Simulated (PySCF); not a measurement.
Lowest empty level (eV) of eight silicon and germanium compounds: PBE beside ωB97X, computed with PySCF for isolated molecules in the bases named; differences from unrounded values. The eight are the first of their class met in an unordered collection, after screening for sound electronic states; none was chosen by its value. Each molecule has one DFT geometry for both levels.

| molecule | basis | ωB97X |
|---|---|---|
| C₂H₇GeN, SMILES C=[CH][GeH2][NH2] | def2-TZVP | 1.70 |
| C₂H₄F₂Si₂, SMILES F[SiH2][Si@@H](F)C#C | def2-TZVP | 0.74 |
| CH5N3OSi, SMILES N[SiH](N)OC#N | def2-TZVP | 2.49 |
| C3H8OSi, SMILES C[SiH2]CC=O | def2-TZVP | 1.62 |
| CH₈FNOSi₂, SMILES N[SiH2][Si@@H](O)CF | def2-TZVP | 1.51 |
| Si(CF3)(F)(H)2 (CH2F4Si), SMILES F[SiH2]C(F)(F)F | def2-TZVP | 1.59 |
| C3H10ClNSi, SMILES C[C@@H](N)[Si@H](C)Cl | def2-TZVP | 2.48 |
| C₄H₇ClSi, SMILES [SiH3][C@@H]1C=C(Cl)C1 | def2-TZVP | 2.01 |

### Question
Estimate the PBE values and say how PBE differs from ωB97X over the set. (Estimate from the structure and the level; the computed values follow.)

### Answer

| molecule | PBE | difference |
|---|---|---|
| C₂H₇GeN, SMILES C=[CH][GeH2][NH2] | -1.42 | -3.11 |
| C₂H₄F₂Si₂, SMILES F[SiH2][Si@@H](F)C#C | -2.25 | -2.99 |
| CH5N3OSi, SMILES N[SiH](N)OC#N | -0.42 | -2.91 |
| C3H8OSi, SMILES C[SiH2]CC=O | -1.98 | -3.60 |
| CH₈FNOSi₂, SMILES N[SiH2][Si@@H](O)CF | -1.41 | -2.92 |
| Si(CF3)(F)(H)2 (CH2F4Si), SMILES F[SiH2]C(F)(F)F | -1.45 | -3.04 |
| C3H10ClNSi, SMILES C[C@@H](N)[Si@H](C)Cl | -0.31 | -2.78 |
| C₄H₇ClSi, SMILES [SiH3][C@@H]1C=C(Cl)C1 | -1.10 | -3.12 |
PBE lies below ωB97X in 8 and above it in 0 of the eight; the mean signed difference is -3.06 and the largest -3.60 eV.
